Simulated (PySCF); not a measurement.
HF$_{2}$, charge -1, singlet, geometry from GFN2-xTB (in this run its highest filled SCF level lies above zero, so its values depend strongly on the basis, on diffuse functions most of all); TPSS/def2-SV(P) (PySCF).

PySCF was given this input:
```python
from pyscf import gto, scf, dft

mol = gto.Mole()
mol.atom = '''
    F    -0.000000   -0.000000   -1.140698
    H     0.000000    0.000000    0.000000
    F     0.000000    0.000000    1.140698
'''
mol.basis = 'def2-sv(p)'
mol.charge = -1
mol.spin = 0
mol.verbose = 5
mol.build()

mf = dft.RKS(mol)
mf.xc = 'tpss'
mf.kernel()
```

It wrote (shortened):

```
PySCF version 2.14.0

[INPUT] verbose = 5
[INPUT] max_memory = 4000
[INPUT] num. atoms = 3
[INPUT] num. electrons = 20
[INPUT] charge = -1
[INPUT] spin (= nelec alpha-beta = 2S) = 0
[INPUT] symmetry False subgroup None
[INPUT] Mole.unit = angstrom
[INPUT] Symbol           X                Y                Z      unit          X                Y                Z       unit  Magmom
[INPUT]  1 F      0.000000000000   0.000000000000  -1.140698000000 AA    0.000000000000   0.000000000000  -2.155606810839 Bohr   0.0
[INPUT]  2 H      0.000000000000   0.000000000000   0.000000000000 AA    0.000000000000   0.000000000000   0.000000000000 Bohr   0.0
[INPUT]  3 F      0.000000000000   0.000000000000   1.140698000000 AA    0.000000000000   0.000000000000   2.155606810839 Bohr   0.0
[INPUT] ---------------- BASIS SET ----------------
[INPUT] l, kappa, [nprim/nctr], expnt,             c_1 c_2 ...
[INPUT] H
[INPUT] 0    0    [3    /1   ]  13.010701         0.019682158
                                1.9622572         0.13796524
                                0.44453796        0.47831935
[INPUT] 0    0    [1    /1   ]  0.12194962           1
[INPUT] F
[INPUT] 0    0    [5    /1   ]  2894.832599       -0.0053408255515
                                435.4193912       -0.039904258866
                                98.843328866      -0.17912768038
                                27.485198001      -0.46758090825
                                8.5405498171      -0.4465313102
[INPUT] 0    0    [1    /1   ]  1.0654578038         1
[INPUT] 0    0    [1    /1   ]  0.33247346748        1
[INPUT] 1    0    [3    /1   ]  22.696633924      -0.045212874436
                                4.9872339257      -0.23754317067
                                1.3491613954      -0.51287353587
[INPUT] 1    0    [1    /1   ]  0.34829881977        1
[INPUT] 2    0    [1    /1   ]  1.4                  1

nuclear repulsion = 27.1385299516787
number of shells = 14
number of NR pGTOs = 52
number of NR cGTOs = 30
basis = def2-sv(p)
ecp = {}

******** <class 'pyscf.dft.rks.RKS'> ********
method = RKS
initial guess = minao
damping factor = 0
level_shift factor = 0
DIIS = <class 'pyscf.scf.diis.CDIIS'>
diis_start_cycle = 1
diis_space = 8
diis_damp = 0
SCF conv_tol = 1e-09
SCF conv_tol_grad = None
SCF max_cycles = 50
direct_scf = True
direct_scf_tol = 1e-13
XC library pyscf.dft.libxc version 7.1.2
    S. Lehtola, C. Steigemann, M. J. T. Oliveira, and M. A. L. Marques,  SoftwareX 7, 1–5 (2018)
XC functionals = tpss
    J. Tao, J. P. Perdew, V. N. Staroverov, and G. E. Scuseria,  Phys. Rev. Lett. 91, 146401 (2003)
    J. P. Perdew, J. Tao, V. N. Staroverov, and G. E. Scuseria,  J. Chem. Phys. 120, 6898 (2004)
    J. Tao, J. P. Perdew, V. N. Staroverov, and G. E. Scuseria,  Phys. Rev. Lett. 91, 146401 (2003)
    J. P. Perdew, J. Tao, V. N. Staroverov, and G. E. Scuseria,  J. Chem. Phys. 120, 6898 (2004)
radial grids:
    Treutler-Ahlrichs [JCP 102, 346 (1995); DOI:10.1063/1.469408] (M4) radial grids

becke partition: Becke, JCP 88, 2547 (1988); DOI:10.1063/1.454033
pruning grids: <function nwchem_prune>
grids dens level: 3
symmetrized grids: False
atomic radii adjust function: <function treutler_atomic_radii_adjust>
small_rho_cutoff = 0
Set gradient conv threshold to 3.16228e-05
Initial guess from minao.
atom F rad-grids = 75, ang-grids = [ 50  50  50  50  50  50  50  50  50  50  50  50  50  50  50  50  50  50
  50  50  50  50  86  86  86  86  86  86  86  86  86 266 266 266 266 266
 266 302 302 302 302 302 302 302 302 302 302 302 302 302 302 302 302 302
 302 302 266 266 266 266 266 266 266 266 266 266 266 266 266 266 266 266
 266 266 266]
atom H rad-grids = 50, ang-grids = [ 50  50  50  50  50  50  50  50  50  50  50  50  50  50  50  86  86  86
  86 266 266 266 266 266 302 302 302 302 302 302 302 302 302 302 302 302
 302 266 266 266 266 266 266 266 266 266 266 266 266 266]
tot_boxes 1053, boxes in each direction [ 7  7 11]
Padding 4 grids
tot grids = 38336
nelec by numeric integration = 18.955141630363798
E1 = -331.85880024611106  E2 = 104.76316810415827  Ecoul = 125.77420702206183  Exc = -21.01103891790357
init E= -199.957102190274
cond(S) = 63.27628684345009
  HOMO = -0.436794191447078  LUMO = 0.100714638178123  gap/eV = 14.62636
  mo_energy =
[-24.56987447 -24.56966635  -1.17009433  -1.13234094  -0.57139879
  -0.45111242  -0.45111242  -0.43873907  -0.43679419  -0.43679419
   0.10071464   0.43260073   0.95369815   0.95369815   0.97275851
   1.03881351   1.06919958   1.06919958   1.34340719   1.71978476
   2.90582973   2.90582973   2.90600639   2.9071478    2.9071478
   2.92364339   2.92364706   2.92372118   2.92372485   3.53734892]
nelec by numeric integration = 19.999999877608662
E1 = -345.21754185222113  E2 = 118.09235015561671  Ecoul = 140.3962816621738  Exc = -22.303931506557085
cycle= 1 E= -199.986661744926  delta_E= -0.0296  |g|=    1  |ddm|= 1.13
  HOMO = 0.211629095693547  LUMO = 0.4795325173852  gap/eV = 7.29002
  mo_energy =
[-2.35372995e+01 -2.35370621e+01 -5.43130953e-01 -4.71758347e-01
  7.35204673e-03  1.84688721e-01  1.84688721e-01  2.11220885e-01
  2.11220885e-01  2.11629096e-01  4.79532517e-01  8.83895482e-01
  1.51946398e+00  1.52180191e+00  1.52180191e+00  1.58366903e+00
  1.63035863e+00  1.63035863e+00  1.88297736e+00  2.22260130e+00
  3.52105278e+00  3.52871916e+00  3.52871916e+00  3.52998185e+00
  3.52998185e+00  3.55806276e+00  3.55806666e+00  3.55814107e+00
  3.55814497e+00  4.13608689e+00]
nelec by numeric integration = 20.000000077781323
E1 = -335.63915406338026  E2 = 108.62699245439028  Ecoul = 129.5515081421288  Exc = -20.92451568773852
cycle= 2 E= -199.873631657311  delta_E= 0.113  |g|= 1.34  |ddm|= 1.23
  HOMO = 0.0472458693030792  LUMO = 0.439099514479375  gap/eV = 10.66288
  mo_energy =
[-23.99781459 -23.9976053   -0.69441353  -0.64354633  -0.11711673
   0.02805596   0.02805596   0.04199543   0.04724587   0.04724587
   0.43909951   0.8085118    1.37406268   1.37406268   1.38780607
   1.44853098   1.48589849   1.48589849   1.75431928   2.11935284
   3.37984934   3.38638477   3.38638477   3.38769838   3.38769838
   3.4152835    3.41528673   3.41536131   3.41536454   4.0018889 ]
nelec by numeric integration = 19.999999960655046
E1 = -341.18065666706923  E2 = 113.90221337198261  Ecoul = 135.58811853775524  Exc = -21.685905165772617
cycle= 3 E= -200.139913343408  delta_E= -0.266  |g|= 0.01  |ddm|= 0.702
  HOMO = 0.0466956579129961  LUMO = 0.43908352028429  gap/eV = 10.67742
  mo_energy =
[-24.00131099 -24.00110203  -0.69439928  -0.64375349  -0.11823445
   0.02753127   0.02753127   0.04139221   0.04669566   0.04669566
   0.43908352   0.80837716   1.37258487   1.37258487   1.38549285
   1.44633686   1.48440338   1.48440338   1.75415418   2.11889162
   3.38077166   3.38751896   3.38751896   3.38883329   3.38883329
   3.41609568   3.41609888   3.41617351   3.41617672   4.00276987]
nelec by numeric integration = 19.99999996025891
E1 = -341.1913095112272  E2 = 113.91285372546426  Ecoul = 135.60055871955484  Exc = -21.687704994090588
cycle= 4 E= -200.139925834084  delta_E= -1.25e-05  |g|= 0.00232  |ddm|= 0.00538
  HOMO = 0.0464380668249629  LUMO = 0.438817440839509  gap/eV = 10.67719
  mo_energy =
[-24.0020267  -24.00181772  -0.69475052  -0.64402638  -0.11841463
   0.02727125   0.02727125   0.04117099   0.04643807   0.04643807
   0.43881744   0.80797845   1.37226372   1.37226372   1.38545398
   1.44631625   1.48409921   1.48409921   1.75368233   2.11849388
   3.3806904    3.38745494   3.38745494   3.38876859   3.38876859
   3.41598486   3.41598806   3.4160627    3.4160659    4.0026481 ]
nelec by numeric integration = 19.99999996008158
E1 = -341.1971121045551  E2 = 113.91865562236053  Ecoul = 135.60711995865844  Exc = -21.688464336297912
cycle= 5 E= -200.139926530516  delta_E= -6.96e-07  |g|= 0.000211  |ddm|= 0.00115
  HOMO = 0.0464475007259887  LUMO = 0.43884283220198  gap/eV = 10.67762
  mo_energy =
[-24.00200953 -24.00180054  -0.69472623  -0.64401321  -0.11838387
   0.02728207   0.02728207   0.04118461   0.0464475    0.0464475
   0.43884283   0.80804767   1.37227841   1.37227841   1.38545115
   1.4463135    1.4841108    1.4841108    1.75371674   2.11851815
   3.38070701   3.38746459   3.38746459   3.38877881   3.38877881
   3.41599183   3.41599503   3.41606968   3.41607288   4.00267273]
nelec by numeric integration = 19.99999996007956
E1 = -341.19745347213575  E2 = 113.91899698096387  Ecoul = 135.60752155339415  Exc = -21.688524572430282
cycle= 6 E= -200.139926539493  delta_E= -8.98e-09  |g|= 1.3e-05  |ddm|= 0.000166
  HOMO = 0.0464446303188095  LUMO = 0.438840365874963  gap/eV = 10.67763
  mo_energy =
[-24.00201458 -24.00180559  -0.69472946  -0.64401633  -0.11838741
   0.02727921   0.02727921   0.04118128   0.04644463   0.04644463
   0.43884037   0.80804369   1.37227583   1.37227583   1.38544894
   1.44631121   1.48410845   1.48410845   1.75371397   2.1185155
   3.38070407   3.38746178   3.38746178   3.388776     3.388776
   3.41598927   3.41599247   3.41606711   3.41607031   4.00266954]
nelec by numeric integration = 19.999999960078085
E1 = -341.1975065672585  E2 = 113.91905007606023  Ecoul = 135.60758213127545  Exc = -21.68853205521522
cycle= 7 E= -200.13992653952  delta_E= -2.64e-11  |g|= 1.78e-07  |ddm|= 8.15e-06
  HOMO = 0.046444583449163  LUMO = 0.438840357686854  gap/eV = 10.67763
  mo_energy =
[-24.00201468 -24.0018057   -0.69472949  -0.64401637  -0.11838744
   0.02727917   0.02727917   0.04118125   0.04644458   0.04644458
   0.43884036   0.80804369   1.37227579   1.37227579   1.3854489
   1.44631117   1.48410841   1.48410841   1.75371396   2.11851548
   3.38070405   3.38746175   3.38746175   3.38877597   3.38877597
   3.41598923   3.41599243   3.41606707   3.41607027   4.00266952]
nelec by numeric integration = 19.999999960078057
E1 = -341.19750780854065  E2 = 113.91905131734248  Ecoul = 135.60758355850123  Exc = -21.688532241158747
Extra cycle  E= -200.139926539519  delta_E= 8.53e-14  |g|= 1.85e-07  |ddm|= 1.76e-07
converged SCF energy = -200.139926539519
```
